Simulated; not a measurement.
Z-matrix (Å, degrees):
```
C
B 1 1.3785
H 1 1.0904 2 116.02
C 1 1.4605 3 116.23 2 -179.99
N 4 1.2667 1 127.48 3 0.03
H 5 1.0201 4 111.27 1 0.00
H 4 1.0904 5 116.38 6 -180.00
H 2 1.1695 3 150.86 1 180.00
```
Charge +1, spin multiplicity 2.

Calculation: frozen-core CCSD(T)/cc-pVTZ // CAM-B3LYP-D3(BJ)/def2-TZVP run with an electronic-structure code. The geometry is that of the parent before the electron was removed.

```json
{
  "HF energy": "-156.88360 Ha",
  "MP2 correlation energy": "-0.53590 Ha"
}
```

### Question
Estimate the CCSD correlation energy, the (T) correction, the total energy and the T1 diagnostic.

### Answer

| Item | Value |
|---|---|
| CCSD correlation energy | -0.58272 Ha |
| (T) correction | -0.02630 Ha |
| CCSD(T) total energy | -157.49262 Ha |
| T1 diagnostic | 0.033 |
